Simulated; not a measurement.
A set of 12 reactions (substitution), with CCSD(T)/CBS values in kJ/mol:

```
                                                                                    reaction     ΔE
                                                     `CCCC(=O)CC` + H–F → `CCF` + `CCC(C)=O`   38.7
                                                   `CCC(=O)C(C)C` + H₂S → `CCC(=O)S` + `CCC`   -7.8
                                                    `CCCCC(C)=O` + HCl → `CCCCl` + `CC(C)=O`   18.7
                                  `CCCCC(C)=O` + `[SH][Cd][Cl]` → `C[S][Cd][Cl]` + `CCCCC=O`   58.3
                                         `C[O][SnH2][O]C` + CH₃SH → `CSC` + `C[O][SnH2][OH]`  -49.3
                                                       `CCCC(=O)CC` + H₂S → `CCCS` + `CCC=O`   38.6
                                       `CCCCC(C)=O` + `C=CC(=O)O` → `C=CC(=O)OCCCC` + `CC=O`   62.2
                     `CCCC(=O)CC` + `O[SiH](F)O[SiH2]F` → `CO[SiH](F)O[SiH2]F` + `CCCC(C)=O`   57.3
                                                   `CCCC(=O)CC` + `NCS` → `CCNCS` + `CCCC=O`   42.9
`CCC(=O)C(C)C` + `C[N](C)[W]([OH])(=[S])=[S]` → `C[O][W](=[S])(=[S])[N](C)C` + `CC(=O)C(C)C`   46.7
                                     `N[SiH2]C(F)F` + `O[SiH3]` → `FC(F)O[SiH3]` + `N[SiH3]`   -3.8
                               `CC1=[N+](C)[B-](C)(Cl)N1C` + NH₃ → `C/N=C(\C)N` + `CNB(C)Cl`   -3.2
```

Program: an electronic-structure code. Geometries: PBE0-D4/def2-TZVP. ΔE: electronic, gas phase. CCSD(T)/CBS is the MP2 limit (def2-TZVPP, def2-QZVPP) plus CCSD(T) − MP2 in def2-TZVPP, frozen cores. This one scheme is used for every species. Functionals use def2-TZVPP. B3LYP here is the variant with VWN-RPA as its local correlation; programs differ in this. def2 core potentials past Kr. For Cd, Sn, W outer-core shells are correlated without core-valence functions, which leaves a few kJ/mol of doubt a bond. One conformer a species, not always the lowest.

(1) Give the mean, mean absolute and largest difference (level minus CCSD(T)/CBS, kJ/mol) for: PBE-D4, r2SCAN-D4, B3LYP-D4, ωB97X-V, B2PLYP, r2SCAN, HF/def2-TZVPP, MP2/def2-TZVPP, CCSD(T)/def2-TZVPP, HF/def2-QZVPP, MP2/def2-QZVPP, SCS-MP2/def2-QZVPP, HF/CBS(def2), MP2/CBS(def2). (Best estimate.)

The largest T1 diagnostic in the set is 0.021, for `C[N](C)[W]([OH])(=[S])=[S]` (customary mark 0.02).

CCSD(T)/CBS is a level of theory with its own doubt, and the functionals carry their triple-zeta basis error, so these figures describe this set and don't rank the functionals.

## Answers

(1) The program gave:
```tsv
level	mean	mean absolute	largest
PBE-D4	-5.0	5.9	-19.8
r2SCAN-D4	-4.4	4.9	-16.9
B3LYP-D4	-6.3	7.3	-17.8
ωB97X-V	-3.1	4.2	-15.6
B2PLYP	-6.6	7.0	-18.6
r2SCAN	-5.5	5.8	-20.0
HF/def2-TZVPP	-10.7	12.7	-37.0
MP2/def2-TZVPP	1.1	3.4	11.3
CCSD(T)/def2-TZVPP	-0.7	2.8	-7.7
HF/def2-QZVPP	-10.7	12.8	-37.4
MP2/def2-QZVPP	1.4	3.3	10.8
SCS-MP2/def2-QZVPP	-2.0	2.1	-3.7
HF/CBS(def2)	-10.7	12.8	-37.5
MP2/CBS(def2)	1.7	4.2	10.7
```

Wall times of runs on species here (2 to 21 atoms): PBE-D4/def2-TZVPP single point (41 runs), 0.2 to 15 s each on 2 to 5 threads, plus one NVIDIA H100 GPU for 11 of the runs; r2SCAN-D4/def2-TZVPP single point (41 runs), 0.45 to 14 s each on 2 to 5 threads, plus one NVIDIA H100 GPU for 11 of the runs; wB97X-V/def2-TZVPP single point (41 runs), 0.4 to 13 s each on 2 to 5 threads, plus one NVIDIA H100 GPU for 11 of the runs; CCSD(T)/def2-QZVPP single point (7 runs), 0.75 to 49 s each on 2 to 4 threads, plus one NVIDIA H100 GPU for one of the runs; PBE0-D4/def2-TZVP relaxation (41 runs), 0.6 s to 2.5 min each on 2 to 5 threads, plus one NVIDIA H100 GPU for 12 of the runs; PBE0-D4/def2-TZVP vibrational analysis (25 runs), 1.2 s to 3.5 min each on 2 to 4 threads, plus one NVIDIA H100 GPU for one of the runs. They ran on various AMD EPYC, Arm Neoverse and Intel Xeon processors (where recorded). Some hosts and some GPUs were shared, and the program was a development build.
